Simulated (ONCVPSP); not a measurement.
# Configuration tests for Si (Z = 14) (ONCV)

- Element: Si
- Generator: ONCVPSP 4.0.1
- Type: optimised norm-conserving Vanderbilt (ONCV)
- Functional: LDA (Perdew-Wang 92)
- Relativity: fully relativistic
- Frozen core: [Ne]
- Valence charge: 4
- Reference configuration: 3s2 3p1.75 (charge +0.25)
- Partial waves: 3s: rc 1.30 bohr, ncon 3, nbas 6, qcut 5.8 1/bohr, 3 projectors, debl 0.6 Ha; 3p: rc 2.30 bohr, ncon 4, nbas 9, qcut 4.1 1/bohr, 2 projectors, debl 1.3 Ha
- Local potential: polynomial inside 1.10 bohr (lpopt 5, dvloc0 0 Ha)
- Core correction: Teter function, fcfact 2.25, rcfact 1.45

Open shells are filled in proportion to 2j + 1.

Energies are relative to the spin-unpolarised reference configuration 3s2 3p1.75; without spin polarisation the order of configurations can differ from experiment. Not all tests gave a result: 1 of 4 tests not solved or not reliable. Left out of the table: 3s1 3p0 (solver warning, printed error +44 meV).

```
valence configuration  charge  ΔE all-electron (eV)  error AE − PS (meV)
              3s2 3p2       0                -1.256                  0.0
              3s2 3p1      +1                 6.567                 +0.4
              3s2 3p0      +2                22.674                 +6.6
```

Note: ghosts flagged at negative energy: s at -150.6 eV; GHOST(+) flagged for s at 0.59 eV. A true bound ghost makes a file unfit for plane-wave use.

Run time: the ONCVPSP run behind this took 3.9 s of wall time on one thread (processor not recorded).
